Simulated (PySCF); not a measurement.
C2H10GeO3Si.
Structure used (PBE0-D3(BJ)/def2-SVP), in Å, numbered top down from 1:
```
atom  x, y, z in Å
C1    -3.167    0.123    0.402
O2    -2.271   -0.258   -0.606
Si3   -0.832    0.497   -0.924
O4     0.215    0.355    0.372
C5     0.806   -0.853    0.772
O6     1.918   -1.164    0.016
Ge7    3.182    0.093   -0.217
H8    -2.743   -0.036    1.410
H9    -3.455    1.187    0.319
H10   -4.080   -0.485    0.314
H11   -1.016    1.965   -1.083
H12   -0.303   -0.171   -2.138
H13    0.094   -1.694    0.672
H14    1.062   -0.730    1.843
H15    2.746    1.090   -1.303
H16    4.406   -0.712   -0.672
H17    3.419    0.801    1.130
```

Method used: PySCF, TDDFT wB97X-D/def2-SVPD, vertical, gas phase, core orbitals frozen in the response. Relativistic effects, spin–orbit coupling among them, are left out although an element past zinc is present.

Frontier orbitals with the atoms that hold most of them (Löwdin shares over 4%, at most four atoms; ? is withheld):

```tsv
orbital	ε (eV)	atoms
HOMO-3	-10.74	O2 35%, O4 22%, O6 11%, C1 8%
HOMO-2	-10.50	O6 23%, O2 21%, O4 17%, Ge7 8%
HOMO-1	-10.34	O2 37%, O6 12%, O4 11%, Si3 9%
HOMO	-9.92	?
LUMO	1.74	?
LUMO+1	1.90	Ge7 38%, H17 9%, H15 9%, O6 9%
LUMO+2	2.19	Si3 21%, C1 17%, O2 10%, O4 7%
```

(1) Give the leading atoms of the LUMO.

(2) Give the leading atoms of the HOMO.

(3) The HOMO–LUMO gap is 11.66 eV. Where does the response calculation put the lowest singlet, and from which orbitals?

Results:

(1) Ge7 (bonded to O and 3 H) 50%; H15 (bonded to Ge) 13%; H16 (bonded to Ge) 11%; H17 (bonded to Ge) 11%. By element: germanium 50%, hydrogen 35% or more.

(2) O6 (bonded to C and Ge) 42%; C5 (bonded to 2 O and 2 H) 13%; O4 (bonded to C and Si) 11%; H14 (bonded to C) 8%. By element: oxygen 53% or more, carbon 13% or more, hydrogen 8% or more.

(3) S1 is at 7.19 eV (f = 0.011), 4.47 eV below the gap, made of HOMO→LUMO+1 (59%), HOMO→LUMO (18%), HOMO-2→LUMO+1 (9%). Its leading pair isn't HOMO and LUMO; the energies of that pair differ by 11.82 eV. Without the coupling terms of the response equations the lowest excitation would equal the gap.

Next come S2 at 7.79 eV (f 0.035), HOMO→LUMO (30%), HOMO→LUMO+1 (27%), HOMO-2→LUMO (11%); S3 at 7.89 eV (f 0.037), HOMO→LUMO (31%), HOMO-2→LUMO+1 (25%), HOMO-1→LUMO+1 (15%); S4 at 7.96 eV (f 0.0020), HOMO-1→LUMO+2 (53%), HOMO-2→LUMO+2 (17%), HOMO→LUMO+2 (11%); S5 at 8.07 eV (f 0.018), HOMO→LUMO+2 (38%), HOMO-1→LUMO+2 (17%), HOMO-3→LUMO+2 (8%).

Löwdin shares depend on the basis, the more so with diffuse functions.

On an Arm Neoverse V1 with one thread, shared host, this took 7.8 min of wall time (with the writing of density and orbital grids) and 1.4 GiB of memory at its peak.

One conformer stands for the species.

Without π bonds the low states are Rydberg-like; a valence basis with one diffuse set may place them up to an eV too high.
